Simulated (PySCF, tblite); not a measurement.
Structures optimised with GFN2-xTB, isolated species. One conformer each, none proved a minimum here. Atom numbers follow the mapped SMILES.

Question: Order the C–O distances, shortest first.
A. C4–O5 in `[CH3:1][C@H:2]([OH:3])[C:4](=[O:5])[O:6][CH:7]1[CH2:8][CH2:9]1` with C1–C2–O3–H -94°, C1–C2–C4–O5 103°, C2–C4–O6–C7 177°, C4–O6–C7–C8 130°
B. C2–O3 in `[CH3:1][CH2:2][OH:3]` with C1–C2–O3–H -56°
C. O5–C6 in `[F:1][C:2]([F:3])([F:4])[O:5][c:6]1[cH:7][cH:8][c:9]([SH:10])[s:11]1` with C2–O5–C6–C7 0°, C8–C9–S10–H 180°

Answer: A (1.207 Å), C (1.394 Å), B (1.408 Å).

- 1.207 Å: drawn double, ester carbonyl carbon to ester carbonyl oxygen
- 1.394 Å: drawn single, aryl ether oxygen to aromatic carbon bearing oxygen
- 1.408 Å: drawn single, carbinol carbon (C–OH) to alcohol oxygen

Question: Order the C–P distances, shortest first.
A. P3–C4 in `[CH:1]#[C:2]/[P:3]=[CH:4]/[F:5]`
B. P4–C5 in `[CH3:1][CH:2]([CH3:3])[P-:4][CH:5]1[CH2:6][CH2:7][CH2:8]1` (charge -1) with C1–C2–P4–C5 70°, C2–P4–C5–C6 -161°, P4–C5–C6–C7 -135°, C5–C6–C7–C8 13°, C6–C7–C8–C5 -13°, P4–C5–C8–C7 131°
C. C2–P3 in `[CH2:1]=[CH:2][P@@H+:3]([CH3:4])[CH:5]1[CH2:6][CH2:7][CH2:8]1` (charge +1) with C1–C2–P3–C4 124°, C2–P3–C5–C6 65°, P3–C5–C6–C7 127°, C5–C6–C7–C8 -10°, C6–C7–C8–C5 10°, P3–C5–C8–C7 -128°

Answer: A (1.677 Å), C (1.791 Å), B (1.870 Å).

- 1.677 Å: drawn double, ends: phosphorus bonded to 2 C; carbon bonded to F, P and H
- 1.791 Å: drawn single, alkene CH carbon to phosphonium phosphorus
- 1.870 Å: drawn single, ends: phosphorus bonded to 2 C; sp3 carbon bound to phosphorus

These are computed values.

Time and hardware: 5 of the runs behind this (inputs of 7 to 22 atoms) took 10 to 44 s of wall time each (median 33 s), on one thread (processor not recorded).
